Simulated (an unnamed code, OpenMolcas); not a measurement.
# Worked example: vertical energy of the triplet above the singlet of C3H3BN2 (SMILES CB(C#N)C#N)

The species is C3H3BN2 (9 atoms), meant as a singlet with charge 0. As SMILES, `CB(C#N)C#N`. Geometry: relaxed at PBE0-D4/def2-TZVP.

```xyz
9

C    -0.3940   -0.5809    0.9852
B     0.1615    0.1584   -0.2510
C     0.8280   -0.5990   -1.4041
N     1.3274   -1.1985   -2.2523
C     0.0222    1.6763   -0.4065
N    -0.0948    2.8197   -0.4906
H    -1.4339   -0.8437    0.7302
H     0.1167   -1.5213    1.1941
H    -0.4447    0.0428    1.8780
```

Both states at this one shape; open shells run unrestricted unless said. 1 Eh = 27.2114 eV.

```tsv
level	program	singlet C3H3BN2 (Eh)	triplet C3H3BN2 (Eh)
revPBE/def2-SVP	unnamed code	-250.208722	-250.062370
M06-L/def2-SVP	OpenMolcas	-250.245641	-250.089633
RPA@PBE/def2-SVP, 6 core orbitals frozen	unnamed code	-249.893703	-249.730164
```

Work out the vertical gap, second state less first, at each level.


1. revPBE/def2-SVP: -250.062370 − (-250.208722) = 0.146352 Eh = 3.98 eV.
2. M06-L/def2-SVP: -250.089633 − (-250.245641) = 0.156008 Eh = 4.25 eV.
3. RPA@PBE/def2-SVP: -249.730164 − (-249.893703) = 0.163539 Eh = 4.45 eV.

No measured value is set beside it here; the levels span 3.98 to 4.45 eV.

Wall-clock times with 9 atoms in the input: unnamed code (4 runs), 3 to 20 s each on one thread of AMD EPYC 9R45 (Zen 5). The times give a sense of scale. The hosts were shared, and the unnamed code was a development build.
